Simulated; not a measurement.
PBE against PBE0 for NbF5 (SMILES [F][Nb]([F])([F])([F])[F]), multiplicity 1. Each level is taken at its own relaxed geometries (where no basis is named, def2-TZVP with def2 ECPs; DFT functionals carry a dispersion term only where D3 is named).

The structure compared is the lowest at PBE0 among those that both levels reach and that pass the checks made (modes over 15 cm⁻¹, clear bonding, no singlet with degenerate open orbitals and, where defined, T1 under 0.022 for singlets or 0.03 for open shells and <S²> within 0.1 of the pure value). Its geometry at PBE0:

```xyz
6

Nb     0.0000     0.0000     0.0000
F      1.4945    -0.9105    -0.5381
F     -0.3479     0.2150     1.7847
F     -1.1467     0.6956    -1.2464
F     -0.9690    -1.5924     0.0028
F      0.9691     1.5924    -0.0029
```
Charge 0, spin multiplicity 1.

| quantity | PBE | PBE0 | PBE − PBE0 |
|---|---|---|---|
| mean F–Nb bond (Å) | 1.866 | 1.844 | +0.022 |
| highest mode (cm⁻¹) | 715 | 750 | -35 |
| harmonic zero-point energy (kcal/mol) | 6.88 | 7.20 | -0.33 |

The ab initio and DFT runs are restricted. Only some starts were tried; other isomers or loose complexes may lie lower. Modes are matched by rank, not by symmetry. 

PBE0 is itself an approximate functional, so these are differences between two approximations. Differences are taken before rounding.
Like structures have the same bonds, angles within 12° and torsions within 30°; open shells and d-metal species must also agree within 0.045 Å and 12 % in the top mode, and such a diatomic may not be both longer by over 0.015 Å and stiffer by over 3 % at one level, to screen out the grossest mismatches of electronic state.
Bonds are judged by distance (1.2 times the sum of covalent radii, 1.32 for bridging hydrogen, 1.5 where pieces are held stiffly; atoms across a flat four-ring of two O, N, S or halogen bridges, and doubly bridged s-block atoms, are not joined).
